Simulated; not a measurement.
Task: Species: the astatine ion At8+. Configuration: [Xe] 4f14 5d9. All-electron calculation, Dirac Kohn-Sham, PBE, spin-unpolarised, spherical densities, finite nucleus; open shells fill j = l - 1/2 first; Fermi nuclear charge, rms radius 5.5391 fm. Program: a radial shooting solver on a logarithmic mesh with Libxc functionals.

Spin-orbit splittings of the eigenvalues, e(l+1/2) - e(l-1/2), with zeta = 2 splitting/(2l+1) and mean radii in bohr:

| shell | occ. | splitting (eV) | zeta (eV) | <r> j=l-1/2 | <r> j=l+1/2 |
|---|---|---|---|---|---|
| 2p | 6 | 2600 | 1733 | 0.05196 | 0.06126 |
| 3p | 6 | ? | ? | 0.1559 | 0.1728 |
| 3d | 10 | 123.3 | 49.31 | 0.1498 | 0.1548 |
| 4p | 6 | 146.5 | 97.64 | 0.3631 | 0.3981 |
| 4d | 10 | 27.33 | 10.93 | 0.3997 | 0.4107 |
| 4f | 14 | 6.517 | 1.862 | 0.4140 | 0.4198 |
| 5p | 6 | 30.59 | 20.39 | 0.8267 | 0.9062 |
| 5d | 9 | 4.374 | 1.750 | 1.046 | 1.074 |

Estimate the 3p splitting.

Result: 586.1 eV (zeta = 390.7 eV).

Time and hardware: the calculation behind this took 0.14 s (wall time) on one thread (processor not recorded).
